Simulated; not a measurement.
Program: an electronic-structure code. Geometries: PBE0-D4/def2-TZVP. ΔE: electronic, gas phase. CCSD(T)/CBS is the MP2 limit (def2-TZVPP, def2-QZVPP) plus CCSD(T) − MP2 in def2-TZVPP, frozen cores. This one scheme is used for every species. Functionals use def2-TZVPP. One conformer a species, not always the lowest.

`O[SiH2]/N=C/F` + `CN[SiH2]F` → `CN([SiH2]O)[SiH2]F` + `N=CF`  (ligand exchange at the Si–N bond)

CCSD(T)/CBS gives -0.10 eV.

(1) Another level gave -0.06 eV. Which?
A. r2SCAN0-D4/def2-TZVPP
B. CCSD(T)/def2-TZVPP
C. PBE/def2-TZVPP
D. HF/def2-TZVPP

Largest T1 diagnostic among the species: 0.013.

Results:

(1) A. r2SCAN0-D4 -0.06, HF/def2-TZVPP 0.05, PBE -0.01, CCSD(T)/def2-TZVPP -0.12 eV.

At CCSD(T), def2-SVP lies −0.05 eV from the extrapolated value and def2-TZVPP −0.01 eV. From BLYP to BHLYP (50 % exact exchange), in def2-TZVPP and without D4, ΔE moves by −0.03 eV. Leaving LDA and LC-ωPBE aside and taking each functional with its dispersion term where it has one, the values, not all of them listed here, spread over 0.07 eV, from revPBE-D4 to B2PLYP. LDA lies −0.06 eV from PBE without D4.

CCSD(T)/CBS has its own doubt, a few kJ/mol and more with outer-core shells, so smaller differences from it don't rank the levels.

Wall-clock times of runs on species here (5 to 14 atoms): revPBE-D4/def2-TZVPP single point (4 runs), 0.65 to 5.5 s each on 2 threads, plus one NVIDIA H100 GPU for one of the runs; CCSD(T)/def2-QZVPP single point, 5.7 min on 2 threads. They ran on various AMD EPYC and Arm Neoverse processors (where recorded). Some hosts and some GPUs were shared with other jobs. The program was a development build.
